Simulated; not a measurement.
Consider the ligand exchange at the Si–C bond: `C[SiH2]BCl` + `OCF` → `FCO[SiH2]BCl` + CH₄.

Calculated with an electronic-structure code (gas phase, PBE0-D4/def2-TZVP geometries, no zero-point term in ΔE). CCSD(T)/CBS adds triple-zeta CCSD(T) − MP2 to the extrapolated MP2 energy (def2 sets, frozen cores). This one scheme is used for every species. Functionals use def2-TZVPP. B3LYP here is the variant with VWN-RPA as its local correlation; programs differ in this. Each species was taken in one conformer, which may not be the lowest.

| level | ΔE (kJ/mol) | difference from CCSD(T)/CBS |
| --- | --- | --- |
| PBE-D4 | -76.4 | 10.8 |
| r2SCAN-D4 | -86.9 | 0.3 |
| PBE0-D4 | -78.4 | 8.8 |
| B3LYP-D4 | -91.1 | -3.9 |
| ωB97X-V | -87.5 | -0.3 |
| ωB97M-V | -86.8 | 0.4 |
| B2PLYP | -90.9 | -3.7 |
| PBE | -75.2 | 12.0 |
| r2SCAN | -86.4 | 0.8 |
| PBE0 | -77.3 | 9.9 |
| B3LYP | -89.3 | -2.1 |
| HF/def2-TZVPP | -100.4 | -13.2 |
| MP2/def2-TZVPP | -89.1 | -1.9 |
| SCS-MP2/def2-TZVPP | -92.2 | -5.0 |
| CCSD/def2-TZVPP | -88.4 | -1.2 |
| CCSD(T)/def2-TZVPP | -87.3 | -0.1 |
| HF/def2-QZVPP | -101.3 | -14.1 |
| MP2/def2-QZVPP | -89.4 | -2.2 |
| SCS-MP2/def2-QZVPP | -92.3 | -5.1 |
| HF/CBS(def2) | -101.4 | -14.2 |
| MP2/CBS(def2) | -89.0 | -1.8 |
| CCSD/CBS(def2) | -88.3 | -1.1 |
| CCSD(T)/CBS | -87.2 | 0 |

Largest T1 diagnostic among the species: 0.013.

In def2-TZVPP, CCSD(T) changes the Hartree–Fock value by +13.1 kJ/mol (the triples alone add +1.2 kJ/mol) and MP2 changes it by +11.3 kJ/mol.

CCSD(T)/CBS has its own doubt, a few kJ/mol and more with outer-core shells, so smaller differences from it don't rank the levels.

Wall times of runs on species here (5 to 11 atoms): PBE-D4/def2-TZVPP single point (4 runs), 0.3 to 2.9 s each on 2 to 4 threads; B97M-V/def2-TZVPP single point (3 runs), 1 to 6 s each on 2 threads; wB97M-V/def2-TZVPP single point (4 runs), 0.9 to 12 s each on 2 to 4 threads; CCSD(T)/def2-TZVPP single point (4 runs), 0.55 s to 3.1 min each on 2 to 4 threads. They ran on Intel Xeon Platinum 8259CL or Intel Xeon Platinum 8581C (where recorded). Some hosts were shared, and the program was a development build.
